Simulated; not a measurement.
Program: an electronic-structure code. Geometries: PBE0-D4/def2-TZVP. ΔE: electronic, gas phase. CBS: MP2 limit from def2 TZ/QZ plus the TZ coupled-cluster correction, frozen cores. This one scheme is used for every species. Functionals use def2-TZVPP. B3LYP here is the variant with VWN-RPA as its local correlation; programs differ in this. Each species was taken in one conformer, which may not be the lowest.

Reaction (ligand exchange at the Si–N bond): `F[SiH2]N[SiH](F)F` + `NC[SiH3]` → `F[SiH2]NC[SiH3]` + `N[SiH](F)F`

```tsv
level	ΔE (kcal/mol)	difference from CCSD(T)/CBS
PBE-D4	0.8	-1.0
r2SCAN-D4	1.4	-0.4
PBE0-D4	1.1	-0.7
B3LYP-D4	1.0	-0.8
ωB97X-V	1.4	-0.4
ωB97M-V	1.3	-0.5
B2PLYP	2.0	0.2
PBE	1.4	-0.4
r2SCAN	1.6	-0.2
PBE0	1.6	-0.2
B3LYP	2.0	0.2
HF/def2-TZVPP	3.5	1.7
MP2/def2-TZVPP	1.8	0.0
SCS-MP2/def2-TZVPP	2.2	0.4
CCSD/def2-TZVPP	2.3	0.5
CCSD(T)/def2-TZVPP	2.1	0.3
HF/def2-QZVPP	3.5	1.7
MP2/def2-QZVPP	1.7	-0.1
SCS-MP2/def2-QZVPP	2.1	0.3
HF/CBS(def2)	3.5	1.7
MP2/CBS(def2)	1.5	-0.3
CCSD/CBS(def2)	1.9	0.1
CCSD(T)/CBS	1.8	0
```

Largest T1 diagnostic among the species: 0.012.

In def2-TZVPP, CCSD(T) changes the Hartree–Fock value by −1.3 kcal/mol (the triples alone add −0.2 kcal/mol) and MP2 changes it by −1.6 kcal/mol. The D4 term adds −0.9 kcal/mol with B3LYP and −0.5 kcal/mol with PBE0; it sums over pairs of atoms, weighted by their polarisabilities, and B3LYP, whose exchange is more repulsive, gets the larger term.

CCSD(T)/CBS has its own doubt, a few kJ/mol and more with outer-core shells, so smaller differences from it don't rank the levels.

Wall-clock times of runs on species here (7 to 13 atoms): PBE-D4/def2-TZVPP single point (4 runs), 1.6 to 3.2 s each; PBE0-D4/def2-TZVP vibrational analysis (3 runs), 71 s to 2.6 min each. They ran on 2 to 4 threads of various AMD EPYC, Arm Neoverse and Intel Xeon processors. The hosts were shared with other jobs. The program was a development build.
